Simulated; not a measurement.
C₄H₁₂Cl₂NiSe₂⁺, that is cis-NiCl2(SeMe2)2 with one electron fewer, relaxed as a doublet with UKS PBE-D4/def2-SVP, starting from the PBE-D4/def2-SVP geometry of the neutral singlet. Force threshold 0.03 eV/Å.

The name describes the singlet; other states may take another shape.

Start:

| atom | x (Å) | y (Å) | z (Å) |
| --- | --- | --- | --- |
| Ni1 | 0.7268 | 0.3244 | -0.2066 |
| Cl2 | 2.7734 | 0.1554 | 0.5552 |
| Cl3 | 1.4184 | 1.7165 | -1.7504 |
| Se4 | -1.4548 | 0.5221 | -0.9632 |
| C5 | -1.3107 | 0.2522 | -2.9011 |
| C6 | -1.7212 | 2.4654 | -1.0230 |
| H7 | -0.4330 | 0.8368 | -3.2395 |
| H8 | -2.2563 | 0.5749 | -3.3768 |
| H9 | -1.1489 | -0.8292 | -3.0643 |
| H10 | -0.8225 | 2.8950 | -1.5073 |
| H11 | -2.6570 | 2.6821 | -1.5729 |
| H12 | -1.8026 | 2.8107 | 0.0245 |
| Se13 | -0.0269 | -1.1832 | 1.3855 |
| C14 | 0.7278 | -0.5130 | 3.0678 |
| C15 | 1.2046 | -2.6957 | 1.1693 |
| H16 | 1.7797 | -0.2373 | 2.8573 |
| H17 | 0.6319 | -1.2998 | 3.8396 |
| H18 | 0.1388 | 0.3780 | 3.3526 |
| H19 | 2.2249 | -2.2692 | 1.1079 |
| H20 | 1.0743 | -3.3881 | 2.0227 |
| H21 | 0.9333 | -3.1981 | 0.2224 |

```json
{"step": "1", "energy (eV)": "-201054.1631", "largest force component (eV/Å)": "1.253", "SCF passes": "88"}
{"step": "2", "energy (eV)": "-201054.2422", "largest force component (eV/Å)": "0.595", "SCF passes": "36"}
{"step": "3", "energy (eV)": "-201054.2699", "largest force component (eV/Å)": "0.569", "SCF passes": "44"}
{"step": "4", "energy (eV)": "-201054.3230", "largest force component (eV/Å)": "0.200", "SCF passes": "47"}
{"step": "5", "energy (eV)": "-201054.3644", "largest force component (eV/Å)": "0.191", "SCF passes": "33"}
{"step": "6", "energy (eV)": "-201054.4153", "largest force component (eV/Å)": "0.194", "SCF passes": "43"}
{"step": "7", "energy (eV)": "-201054.4488", "largest force component (eV/Å)": "0.196", "SCF passes": "37"}
{"step": "8", "energy (eV)": "-201054.4740", "largest force component (eV/Å)": "0.208", "SCF passes": "29"}
{"step": "9", "energy (eV)": "-201054.4902", "largest force component (eV/Å)": "0.265", "SCF passes": "38"}
{"step": "10 (rejected)", "energy (eV)": "-201054.4781", "largest force component (eV/Å)": "0.434", "SCF passes": "35"}
{"step": "11", "energy (eV)": "-201054.5065", "largest force component (eV/Å)": "0.243", "SCF passes": "29"}
{"step": "12", "energy (eV)": "-201054.5188", "largest force component (eV/Å)": "0.058", "SCF passes": "32"}
{"step": "13", "energy (eV)": "-201054.5236", "largest force component (eV/Å)": "0.079", "SCF passes": "28"}
{"step": "14", "energy (eV)": "-201054.5256", "largest force component (eV/Å)": "0.095", "SCF passes": "28"}
{"step": "15", "energy (eV)": "-201054.5268", "largest force component (eV/Å)": "0.055", "SCF passes": "27"}
{"step": "16", "energy (eV)": "-201054.5276", "largest force component (eV/Å)": "0.016", "SCF passes": "29"}
```

Force components are those of the run's own axes.

End:

```xyz
21

Ni    0.8738    0.3936   -0.2468
Cl    2.4897    0.7936    1.0852
Cl    1.4702    0.9673   -2.2122
Se   -1.3774    0.9505   -0.6757
C    -1.8173    0.1300   -2.3931
C    -1.2095    2.8110   -1.2517
H    -1.0022    0.3545   -3.1053
H    -2.7864    0.5489   -2.7239
H    -1.9117   -0.9576   -2.2203
H    -0.5117    2.8572   -2.1073
H    -2.2240    3.1661   -1.5162
H    -0.8173    3.3826   -0.3901
Se    0.1877   -1.4790    1.0141
C     0.1312   -0.8838    2.8739
C     1.8350   -2.5300    1.0722
H     1.0617   -0.3276    3.0911
H     0.0264   -1.7842    3.5079
H    -0.7580   -0.2361    2.9828
H     2.6400   -1.9078    1.5031
H     1.6274   -3.4310    1.6807
H     2.0724   -2.8182    0.0314
```

By distances, no bond broke or formed. The bond that changes most is Ni1–Cl2, from 2.19 to 2.13 Å (atoms count from 1).

No frequencies were taken in this run, so the end may be a saddle point.

Hardware: 2 threads of AMD EPYC 7R13 on a shared host and a share (18 GiB) of an NVIDIA H100 80GB HBM3. Wall time 46 s, peak host memory 0.95 GiB.
